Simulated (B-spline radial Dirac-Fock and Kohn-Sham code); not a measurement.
Photoelectron lines of Bk²⁺ at 173 eV

System: berkelium as Bk²⁺, [Rn] 5f9.

Calculated with a radial atomic solver, using independent-particle photoionisation in a Dirac-Hartree-Slater potential with a Latter tail, all multipoles, thresholds from Dirac-Fock ΔSCF. The asymmetry parameter β is from the dipole term alone. Kinetic energies are from the vacuum level. Open shells are spread statistically over j, without multiplet splitting.

```
subshell  electrons  binding (eV)  kinetic (eV)  σ (kb)      β
   5d3/2          4         154.1         18.86    1160   0.59
   5d5/2          6         142.5         30.53       ?      ?
   5f5/2       3.86         21.84         151.2     405   1.17
   5f7/2       5.14         20.31         152.7     434   1.29
      6s          2         76.79         96.21    40.1  -0.28
   6p1/2          2         52.18         120.8    85.2   1.06
   6p3/2          4         39.39         133.6     101  -0.32
```

Question: What are σ and β for 5d5/2?

Answer: σ = 1220 kb, the largest of all subshells and 35 % of the total, and β = 1.51.

At such low photon energies correlation between channels can change these cross sections by tens of per cent.

Run: 6.7 s of CPU time on 1 thread of Neoverse-V1 (shared host), peak memory 0.47 GiB.
